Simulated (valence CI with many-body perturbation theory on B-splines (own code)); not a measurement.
Values are calculated unless marked as measured or tabulated.
Run record, Mt88+

Level of theory: relativistic CI+MBPT: three valence electrons over a frozen Dirac-Fock core [Ar], a basis of 9 s, 9 p, 10 d, 8 f, 5 g, 3 h, 1 i functions for each j, with the one-electron correlation potential Σ1 (screened to all orders), the two-electron term Σ2, the three-electron term Σ3, Breit, model QED; selected single and double excitations, second order for the rest (own B-spline code, finite nucleus).

Command, and the settings that its task file holds:

```sh
python run_cv.py task.json out
```

```
atom Mt  Z=109  mass_number=277  rms_radius_fm=6.0196
core [Ar]
valence 3d3
avg = 1
basis = L
breit = 1
cap = 40000
capref = 1200
cscale = 1
de = 0.0
dress = 0
eps = 2e-08
h = 0.27
hh = 1
l2 = 3
lcore = 6
maxit = 60
n2 = 5
natural = 1
nlev = 60
nno = [6, 6, 7, 6, 4, 3, 1]
nroot = 26
nsp = [3, 3, 3, 2, 1, 0, 0]
pt2 = 1
qed = 1
rpa = 1
s1 = 1
s2 = 1
s3 = 1
screen = 1
tol = 2e-05
```

It took 27 s on 1 thread of Intel(R) Xeon(R) Platinum 8259CL CPU @ 2.50GHz (Skylake/Cascade Lake), with other jobs on the host.

Log. The first blocks belong to the next ion, which gives the ionisation energy. Fields: 2J, parity (1 odd), roots, reference size, generating configurations, candidates as configurations/state functions, variational space P, stored matrix elements, Davidson steps; e2 is the range of second-order energies in hartree. The first line gives the box (bohr), its intervals, the orbitals and the steps of their self-consistent field. Window is the range of levels sought, series limit the energy at which the first omitted orbital would enter, core excitation an estimate of the first excitation out of the core, left out the lowest levels not solved, and shifts from estimates the range by which levels moved from their first estimate, all in cm⁻¹.

```
rmax 1.3 intervals 53 orbitals 81 references ['3d3', '3d2 4s', '3d2 4p'] scf 2 t 1.2
2J=4 par=0 roots 2 ref 48 generators 2 cand 1136/1136 P 862/862 nnz 0 it 0
2J=4 par=0 roots 2 ref 48 generators 2 cand 322/322 P 1026/1026 nnz 0 it 0
   second order: generators 3 cand 158/158 e2 -0.00000 -0.00000
2J=0 par=0 roots 2 ref 19 generators 2 cand 342/342 P 339/339 nnz 0 it 0
2J=0 par=0 roots 2 ref 19 generators 2 cand 22/22 P 357/357 nnz 0 it 0
   second order: generators 2 cand 4/4 e2 -0.00000 -0.00000
reference levels 673, estimated 7, window 3178348 1/cm; series limit 82190910, core excitation 3972936
2J=3 par=0 roots 2 ref 71 generators 2 cand 2072/5077 P 1488/3762 nnz 4e+06 it 4
2J=3 par=0 roots 2 ref 71 generators 3 cand 1581/3800 P 1945/5012 nnz 6.7e+06 it 4
   second order: generators 3 cand 1124/2550 e2 -0.00001 -0.00000
left out: unestimated 7134707, estimated 3519181, shifts from estimates 0 to 7
operators 2.4
```

The Davidson iterations converged.

The last digits are not significant, and no measured levels were compared; by estimate large intervals hold to a few tenths of a per cent, small ones and those within an open d or f shell to about a per cent. The list stops below the first excitations out of the core. Only levels of the ground parity were solved; by the run's estimate the other parity begins above the list, which can be wrong where configurations are misplaced.

| Quantity | Value |
| --- | --- |
| Valence energy | -1506.723 hartree |
| Ionisation energy | 13427 eV (NIST: 13400 ± 300 eV (theoretical)) |
| Reference configurations for the orbitals | 3d3, 3d2 4s, 3d2 4p |
| Radial orbitals | 81 |
| Box radius | 1.288 bohr |
| Largest variational space | 5012 |
| Lowest levels | (3d3/2^3) J=3/2 0.0000 eV |

Levels are named by their leading jj configuration (3d3/2^4 stands for four electrons in 3d with j = 3/2), which in mixed levels can hold well under half, so a name can repeat and another be missing.
